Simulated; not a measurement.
Reaction (formal exchange of groups at the As–N bond): `C#CN[AsH][SiH3]` + `NCN` → `N[AsH][SiH3]` + `C#CNCN`

Program: an electronic-structure code. Geometries: PBE0-D4/def2-TZVP. ΔE: electronic, gas phase. CCSD(T)/CBS is the MP2 limit (def2-TZVPP, def2-QZVPP) plus CCSD(T) − MP2 in def2-TZVPP, frozen cores. DFT in def2-TZVPP. For As outer-core shells are correlated without core-valence functions, which leaves a few kJ/mol of doubt a bond. Scalar relativity is left out up to krypton. Each species was taken in one conformer, which may not be the lowest.

```
         level  ΔE (kJ/mol)
       PBE0-D4         -6.5
           PBE         -6.3
        r2SCAN         -8.3
MP2/def2-TZVPP         -6.3
```

(1) What does CCSD(T)/CBS give? (Best estimate.)

Largest T1 diagnostic among the species: 0.013.

## Answers

(1) The program gave: -6.9 kJ/mol. The listed levels differ from it by 0.4, 0.6, -1.4, 0.6 kJ/mol.

In def2-TZVPP, CCSD(T) changes the Hartree–Fock value by +3.3 kJ/mol (the triples alone add +0.4 kJ/mol) and MP2 changes it by +3.5 kJ/mol.

CCSD(T)/CBS has its own doubt, a few kJ/mol and more with outer-core shells, so smaller differences from it don't rank the levels.

Wall-clock times of runs on species here (9 to 11 atoms): PBE0-D4/def2-TZVPP single point (4 runs), 1.9 to 6 s each; PBE0-D4/def2-TZVP vibrational analysis (3 runs), 65 s to 5.2 min each. They ran on 2 to 4 threads of various AMD EPYC and Arm Neoverse processors. The hosts were shared, and the program was a development build.
